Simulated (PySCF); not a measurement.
PySCF input (M06-2X/def2-TZVPD):

```python
from pyscf import gto, scf, dft

mol = gto.M(
    atom='''
    C    -0.59228948   -0.52606573   -0.26945992
    C     0.65778676   -0.50181518   -0.12513488
    O    -0.06076252    0.77407937    0.39623013
    H    -1.61871875   -0.79151559   -0.45819802
    H     1.70961185   -0.72694846   -0.07393229
    H     0.00222339    1.49311459   -0.27014195
    ''',
    basis='def2-tzvpd',
    charge=1,
    spin=0,
    verbose=4,
)

mf = dft.RKS(mol, xc='m062x').density_fit(auxbasis='def2-universal-jkfit')
mf.grids.level = 4
mf.conv_tol = 1e-9
mf.max_cycle = 100
mf.max_memory = 1500
mf.kernel()
if not mf.converged:
    mf = mf.newton()
    mf.kernel(mf.make_rdm1())
mf.analyze()
```

End of the output:

```
Extra cycle  E= -152.788358702668  delta_E= -1.23e-11  |g|= 3.47e-06  |ddm|= 1.75e-05
converged SCF energy = -152.788358702668
**** SCF Summaries ****
Total Energy =                        -152.788358702667779
Nuclear Repulsion Energy =              67.890530424664902
One-electron Energy =                 -334.708460578689994
Two-electron Energy =                  114.029571451357299
Two-electron Coulomb Energy =          134.127240982788862
DFT Exchange-Correlation Energy =      -20.097669531431563
HOMO-LUMO gap [eV] =                    10.591389255397608
**** MO energy ****
MO #1   energy= -20.0023954940963  occ= 2
MO #2   energy= -10.9003897393482  occ= 2
MO #3   energy= -10.8985146708339  occ= 2
MO #4   energy= -1.51049374137809  occ= 2
MO #5   energy= -1.15189265854058  occ= 2
MO #6   energy= -0.958857745702751 occ= 2
MO #7   energy= -0.90352970768862  occ= 2
MO #8   energy= -0.855163469432977 occ= 2
MO #9   energy= -0.767677411601591 occ= 2
MO #10  energy= -0.75561083112014  occ= 2
MO #11  energy= -0.620293621109703 occ= 2
MO #12  energy= -0.231067241842837 occ= 0
MO #13  energy= -0.224002797833967 occ= 0
MO #14  energy= -0.155290865852849 occ= 0
MO #15  energy= -0.151642739484372 occ= 0
MO #16  energy= -0.131049765262995 occ= 0
MO #17  energy= -0.114920141092866 occ= 0
MO #18  energy= -0.08681926920891  occ= 0
MO #19  energy= -0.0756113178479421 occ= 0
MO #20  energy= -0.0586129046155573 occ= 0
MO #21  energy= -0.0374301260791084 occ= 0
MO #22  energy= -0.0235895790053992 occ= 0
MO #23  energy= -0.0227259039610952 occ= 0
MO #24  energy= 0.0062083043771461 occ= 0
MO #25  energy= 0.0125763977152028 occ= 0
MO #26  energy= 0.048148615532533  occ= 0
MO #27  energy= 0.0569789429300099 occ= 0
MO #28  energy= 0.0645936063796734 occ= 0
MO #29  energy= 0.072789002690431  occ= 0
MO #30  energy= 0.0810736018202017 occ= 0
MO #31  energy= 0.0835434212040803 occ= 0
MO #32  energy= 0.0851759325387529 occ= 0
MO #33  energy= 0.0954471039621477 occ= 0
MO #34  energy= 0.117644725330221  occ= 0
MO #35  energy= 0.129729921048822  occ= 0
MO #36  energy= 0.147430464469613  occ= 0
MO #37  energy= 0.155023444758459  occ= 0
MO #38  energy= 0.181536391222735  occ= 0
MO #39  energy= 0.19308140782546   occ= 0
MO #40  energy= 0.193088152951845  occ= 0
MO #41  energy= 0.21286505519787   occ= 0
MO #42  energy= 0.234570547243525  occ= 0
MO #43  energy= 0.263835985647095  occ= 0
MO #44  energy= 0.282755893738178  occ= 0
MO #45  energy= 0.291457971923487  occ= 0
MO #46  energy= 0.326934275868524  occ= 0
MO #47  energy= 0.355104861955528  occ= 0
MO #48  energy= 0.357074008652214  occ= 0
MO #49  energy= 0.38867009940914   occ= 0
MO #50  energy= 0.424305975741942  occ= 0
MO #51  energy= 0.43021192278826   occ= 0
MO #52  energy= 0.431123045896471  occ= 0
MO #53  energy= 0.443013520374882  occ= 0
MO #54  energy= 0.44409750644056   occ= 0
MO #55  energy= 0.47473242850697   occ= 0
MO #56  energy= 0.491718014992962  occ= 0
MO #57  energy= 0.521591854860191  occ= 0
MO #58  energy= 0.563707841345575  occ= 0
MO #59  energy= 0.597126965712231  occ= 0
MO #60  energy= 0.633489296852467  occ= 0
MO #61  energy= 0.662458220798695  occ= 0
MO #62  energy= 0.674634329663105  occ= 0
MO #63  energy= 0.677117670790659  occ= 0
MO #64  energy= 0.729401880185932  occ= 0
MO #65  energy= 0.78372108868999   occ= 0
MO #66  energy= 0.834397931834822  occ= 0
MO #67  energy= 0.860373830313094  occ= 0
MO #68  energy= 0.914292076986548  occ= 0
MO #69  energy= 0.929901795494167  occ= 0
MO #70  energy= 0.978479851606917  occ= 0
MO #71  energy= 1.04481088575126   occ= 0
MO #72  energy= 1.11130557277541   occ= 0
MO #73  energy= 1.33429071813206   occ= 0
MO #74  energy= 1.35245630588028   occ= 0
MO #75  energy= 1.41954502872656   occ= 0
MO #76  energy= 1.44821792827521   occ= 0
MO #77  energy= 1.49771516048932   occ= 0
MO #78  energy= 1.5589672735221    occ= 0
MO #79  energy= 1.56113645303209   occ= 0
MO #80  energy= 1.59801976908111   occ= 0
MO #81  energy= 1.63375036011757   occ= 0
MO #82  energy= 1.65999117413311   occ= 0
MO #83  energy= 1.75038562505148   occ= 0
MO #84  energy= 1.79209578847474   occ= 0
MO #85  energy= 1.82766340100648   occ= 0
MO #86  energy= 1.90069021859428   occ= 0
MO #87  energy= 1.94708838111886   occ= 0
MO #88  energy= 1.99965601808296   occ= 0
MO #89  energy= 2.10179940968794   occ= 0
MO #90  energy= 2.11727953530267   occ= 0
MO #91  energy= 2.19130042820584   occ= 0
MO #92  energy= 2.23095376951074   occ= 0
MO #93  energy= 2.25762596731893   occ= 0
MO #94  energy= 2.33886653979348   occ= 0
MO #95  energy= 2.35554227573323   occ= 0
MO #96  energy= 2.38913241901869   occ= 0
MO #97  energy= 2.45432402722398   occ= 0
MO #98  energy= 2.49370276854286   occ= 0
MO #99  energy= 2.54162092219952   occ= 0
MO #100 energy= 2.56612989964764   occ= 0
MO #101 energy= 2.62641434720677   occ= 0
MO #102 energy= 2.65975634608128   occ= 0
MO #103 energy= 2.68513302424724   occ= 0
MO #104 energy= 2.73723690620207   occ= 0
MO #105 energy= 2.75897247808654   occ= 0
MO #106 energy= 2.81230375608995   occ= 0
MO #107 energy= 2.90796677108344   occ= 0
[...]
```
